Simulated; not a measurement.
PBE against PBE0 for Al(Me)2(OiPr), multiplicity 1. Each level is taken at its own relaxed geometries (where no basis is named, def2-SVP; DFT functionals carry a dispersion term only where D3 is named).

The structure compared is the lowest at PBE0 among those that both levels reach and that pass the checks made (modes over 15 cm⁻¹, clear bonding, no singlet with degenerate open orbitals and, where defined, T1 under 0.022 for singlets or 0.03 for open shells and <S²> within 0.1 of the pure value). Its geometry at PBE0:

```xyz
20

Al     0.0260     0.9080     1.1572
C      0.9354     0.8182     2.8799
H      1.4925    -0.1236     3.0014
H      0.2234     0.9025     3.7185
H      1.6514     1.6498     2.9972
C     -1.1353     2.3880     0.6156
H     -1.5251     2.2863    -0.4096
H     -0.6015     3.3521     0.6756
H     -2.0028     2.4742     1.2928
O      0.2925    -0.4078     0.0971
C     -0.0910    -0.8162    -1.1849
C     -0.8615    -2.1249    -1.0913
C      1.1423    -0.9438    -2.0666
H     -0.7613    -0.0574    -1.6428
H     -0.2276    -2.9040    -0.6393
H     -1.1875    -2.4708    -2.0844
H     -1.7537    -2.0037    -0.4583
H      1.6756     0.0171    -2.1266
H      1.8332    -1.6897    -1.6429
H      0.8750    -1.2543    -3.0885
```
Charge 0, spin multiplicity 1.

```
quantity                                  PBE    PBE0  PBE − PBE0
-------------------------------------  ------  ------  ----------
mean C–Al bond (Å)                      1.965   1.954      +0.011
mean C–C bond (Å)                       1.531   1.521      +0.010
mean C–H bond (Å)                       1.111   1.103      +0.008
mean O–Al bond (Å)                      1.729   1.711      +0.018
mean O–C bond (Å)                       1.415   1.399      +0.016
highest mode (cm⁻¹)                      3077    3162         -85
harmonic zero-point energy (kcal/mol)  103.01  106.30       -3.29
```

The ab initio and DFT runs are restricted. PBE started from a stationary point reached with GFN2-xTB; PBE0 started from a stationary point reached with GFN2-xTB. Only some starts were tried; other isomers or loose complexes may lie lower. Modes are matched by rank, not by symmetry. 

PBE0 is itself an approximate functional, so these are differences between two approximations. Differences are taken before rounding.
Bonds are judged by distance (1.2 times the sum of covalent radii, 1.32 for bridging hydrogen, 1.5 where pieces are held stiffly; atoms across a flat four-ring of two O, N, S or halogen bridges, and doubly bridged s-block atoms, are not joined).
